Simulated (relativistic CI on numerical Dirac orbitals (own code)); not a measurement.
## Calculated levels, Bh⁵⁶⁺

Method of calculation: Dirac-Coulomb-Breit CI, KLI orbitals optimised for each configuration, model QED, unscaled Slater integrals (own radial code, finite nucleus).

Configuration list (outside the closed core [Ar] 3d10): 4s2.4p6.4d10.4f5, 4s2.4p6.4d9.4f6, 4s2.4p6.4d10.4f4.5s, 4s2.4p5.4d10.4f6, 4s2.4p6.4d10.4f4.5p, 4s2.4p6.4d10.4f3.5s2, 4s.4p6.4d10.4f6, 4s2.4p6.4d10.4f3.5s.5p, 4s2.4p6.4d10.4f4.5d, 4s2.4p6.4d10.4f3.5s.5d, 4s2.4p6.4d10.4f3.5p2, 4p6.4d10.4f7, 4s2.4p5.4d10.4f4.5s2. Levels of other configurations are missing.

The lowest level is 4s2.4p6.4d10.4f5 4G°_5/2, with 34 % of that term; Hund's rules for 4s2.4p6.4d10.4f5 give 6H° with J = 5/2, of which the calculation keeps J, while another term leads.

```
No.     Configuration  Term     J   E (eV)   %  Next component (%)  Landé g
  1  4s2.4p6.4d10.4f5   4G°   5/2   0.0000  34              22 2F°    0.769
  2  4s2.4p6.4d10.4f5   4G°   7/2  28.1140  39              37 6H°    0.981
  3  4s2.4p6.4d10.4f5   6H°   5/2  29.8434  30              15 4D°    0.906
  4  4s2.4p6.4d10.4f5   4F°   3/2  30.8988  38              29 6F°    0.830
  5  4s2.4p6.4d10.4f5   4D°   1/2  33.3690  36              33 6F°   -0.018
  6  4s2.4p6.4d10.4f5   2L°  15/2  33.9067  30              23 2K°    0.985
  7  4s2.4p6.4d10.4f5   2H°   9/2  35.4035  24              18 6H°    0.999
  8  4s2.4p6.4d10.4f5   2I°  11/2  37.0547  20              20 4I°    0.992
  9  4s2.4p6.4d10.4f5   2K°  13/2  37.8215  23              21 4L°    0.984
 10  4s2.4p6.4d10.4f5   2G°   7/2  40.2622  20              14 6F°    1.047
 11  4s2.4p6.4d10.4f5   2H°   9/2  43.4856  18              17 2G°    1.053
 12  4s2.4p6.4d10.4f5   2D°   5/2  45.9558  19              18 2F°    1.214
 13  4s2.4p6.4d10.4f5   2H°  11/2  47.5177  24              21 4G°    1.079
 14  4s2.4p6.4d10.4f5   4P°   3/2  48.8495  26              21 2P°    1.459
 15  4s2.4p6.4d10.4f5   6H°   9/2  60.4381  39              20 4G°    1.041
 16  4s2.4p6.4d10.4f5   6F°   5/2  61.9258  34              25 2F°    0.917
 17  4s2.4p6.4d10.4f5   4D°   7/2  61.9616  27              21 2F°    1.231
 18  4s2.4p6.4d10.4f5   4M°  15/2  62.8187  36              32 4I°    1.049
 19  4s2.4p6.4d10.4f5   6F°   7/2  63.4496  22              19 2G°    1.064
 20  4s2.4p6.4d10.4f5   4F°   3/2  63.5884  45              32 6F°    0.772
 21  4s2.4p6.4d10.4f5   6H°  11/2  63.6735  40              23 4K°    1.043
 22  4s2.4p6.4d10.4f5   2P°   1/2  64.0594  48              45 6F°    0.177
 23  4s2.4p6.4d10.4f5   4L°  13/2  64.5963  31              28 6H°    1.044
 24  4s2.4p6.4d10.4f5   4M°  17/2  64.9463  52              20 2L°    1.015
 25  4s2.4p6.4d10.4f5   4F°   5/2  66.9861  19              17 4P°    1.160
 26  4s2.4p6.4d10.4f5   4G°   7/2  67.7973  37              16 4H°    0.976
 27  4s2.4p6.4d10.4f5   6F°   9/2  68.3384  26              24 4I°    1.073
 28  4s2.4p6.4d10.4f5   4L°  15/2  69.0179  47              22 4K°    1.001
 29  4s2.4p6.4d10.4f5   2N°  21/2  69.1310  46              35 2O°    1.024
 30  4s2.4p6.4d10.4f5   2N°  19/2  69.1797  38              27 4M°    1.022
 31  4s2.4p6.4d10.4f5   4P°   3/2  69.7376  39              21 6P°    1.587
 32  4s2.4p6.4d10.4f5   4H°   9/2  69.7762  34              20 4G°    1.038
 33  4s2.4p6.4d10.4f5   2M°  17/2  70.0863  52              28 2L°    0.994
 34  4s2.4p6.4d10.4f5   2H°  11/2  70.4522  25              23 4I°    1.004
 35  4s2.4p6.4d10.4f5   4K°  13/2  70.5219  31              25 2K°    0.999
 36  4s2.4p6.4d10.4f5   2K°  13/2  71.3927  33              22 4K°    1.009
 37  4s2.4p6.4d10.4f5   4I°   9/2  72.7676  23              21 4F°    1.044
 38  4s2.4p6.4d10.4f5   6F°  11/2  72.8915  26              23 4G°    1.123
 39  4s2.4p6.4d10.4f5   4G°   5/2  73.5207  38              25 4F°    0.846
 40  4s2.4p6.4d10.4f5   2K°  15/2  74.7392  41              23 2L°    1.061
 41  4s2.4p6.4d10.4f5   2F°   7/2  75.2531  25              23 4F°    1.132
 42  4s2.4p6.4d10.4f5   4G°   5/2  76.2496  41              20 6P°    1.066
 43  4s2.4p6.4d10.4f5   2H°  11/2  76.5450  35              23 2I°    0.981
 44  4s2.4p6.4d10.4f5   4H°   7/2  77.6053  34              29 2G°    0.875
 45  4s2.4p6.4d10.4f5   2D°   3/2  77.6290  29              18 4F°    1.233
```

Energies count from the lowest computed level; ° marks odd parity.

The mean weight of the leading LS term, summed over parents, in these 45 levels is 33 %, and that of the leading jj configuration (from the same eigenvectors) 95 %, so jj coupling describes them better and the LS labels are nominal.

At this charge energies of transitions that change n are usually good to better than 1 %, and those within a shell (Δn = 0) to a few per cent.

LS names give the leading component of a level, which can be under half, so a name can repeat, a term be missing and a line seem to break the LS rules.

Timing: the run behind this took 8.2 s of wall time on one thread (processor not recorded).
